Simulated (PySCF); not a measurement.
Work out the structure from these simulated measurements.

Formula: C5H10GeSi.

- NMR, other nuclei: isotropic shieldings of nuclei other than C and H, by class: 407 (1 Si), 1603 (1 Ge) ppm [GIAO CAM-B3LYP/pcSseg-1]
- Rotational structure: rotational constants A, B, C: 2.854, 0.424, 0.381 GHz [PBE0-D3(BJ)/def2-SVP]
- Triplet: lowest triplet excitation (Tamm–Dancoff): 4.26 eV [TDA B3LYP/def2-SVPD]
- 13C NMR: chemical shifts (computed TMS as zero) by class: 146.7 (1 C), 123.9 (1 C), 117.4 (1 C), 115.8 (1 C), 21.1 (1 C) ppm [GIAO CAM-B3LYP/pcSseg-1]
- 1H NMR: chemical shifts (computed TMS as zero) by class: 6.22 (1 H), 5.26 (1 H), 5.18 (1 H), 4.22 (3 H), 4.15 (2 H), 1.56 (2 H) ppm [GIAO CAM-B3LYP/pcSseg-1]
- Polarisability: 123.2 au [B3LYP/def2-SVPD]
- Dipole: 0.53 D [B3LYP/def2-SVPD]
- UV, first state: lowest singlet excitation: 5.49 eV (226 nm, f = 0.007) [TDDFT B3LYP/def2-SVPD]

Gas-phase values; electronic properties from PySCF, density fitting. Levels stand in brackets. One conformer (not necessarily the lowest) at the PBE0-D3(BJ)/def2-SVP geometry, without solvent, vibrations or thermal averaging. Relativistic effects, spin–orbit coupling among them, are left out although an element past zinc is present. NMR classes are plain means over equivalent atoms (diastereotopic ones count apart unless rotation or inversion swaps them), as if these changed places fast.

Task: Propose a structure and show how it fits.

Result: Numbering: `[CH2:1]=[CH:2][CH2:3][SiH2:4][C:5]#[C:6][GeH3:7]`. 5 carbons fall into 5 classes; from least to most shielded: alkene CH carbon [C2] (146.7 ppm), terminal =CH2 carbon [C1] (123.9 ppm), alkyne carbon [C5] (117.4 ppm), alkyne carbon [C6] (115.8 ppm), sp3 carbon bound to silicon [C3] (21.1 ppm). Hydrogen classes from least to most shielded: 1 H on an alkene CH carbon, C2 (6.22 ppm), 1 H on a terminal =CH2 carbon, C1 (5.26 ppm), 1 H on a terminal =CH2 carbon, C1 (5.18 ppm), 3 H on a germanium bonded to C and 3 H, Ge7 (4.22 ppm), 2 H on an SiH2 silicon, Si4 (4.15 ppm), 2 H on an sp3 carbon bound to silicon, C3 (1.56 ppm). The other shieldings belong to: 407 ppm, SiH2 silicon [Si4]; 1603 ppm, germanium bonded to C and 3 H [Ge7]. The optimised geometry has point group C1 and is an asymmetric top. Structure: `C=CC[SiH2]C#[C][GeH3]`. Computed isomers that give other values at the same levels: `C#C[C@H]([GeH3])[SiH2]C=C` (13C chemical shifts (computed TMS as zero) by class: 148.8 (1 C), 144.4 (1 C), 86.9 (1 C), 73.6 (1 C), -3.1 (1 C) ppm); `C#C[Si@@H](C=C)[CH2][GeH3]` (13C chemical shifts (computed TMS as zero) by class: 146.9 (1 C), 145.3 (1 C), 106.0 (1 C), 89.2 (1 C), -13.0 (1 C) ppm); `C#C/C=[CH]\[GeH2][CH2][SiH3]` (13C chemical shifts (computed TMS as zero) by class: 156.0 (1 C), 138.3 (1 C), 94.3 (1 C), 84.5 (1 C), -13.8 (1 C) ppm). The assignments are read from this structure; whether some other isomer fits the data as well wasn't checked. NMR values of atoms bound to Ge lack the spin–orbit term that these neighbours bring.

Shape of the structure used: `[CH2:1]=[CH:2][CH2:3][SiH2:4][C:5]#[C:6][GeH3:7]`: C1–C2–C3–Si4 110°, C2–C3–Si4–C5 55°.

Wall times with 17 atoms in the input: CAM-B3LYP/pcSseg-1 NMR shielding (4 runs), 44 to 78 s each; PBE0-D3(BJ)/def2-SVP geometry optimisation, 96 s; TDDFT B3LYP/def2-SVPD, 4.6 min. They ran on one thread of Arm Neoverse N1 or Arm Neoverse V1. The times give a sense of scale, and aren't a controlled comparison. The hosts were shared with other jobs.
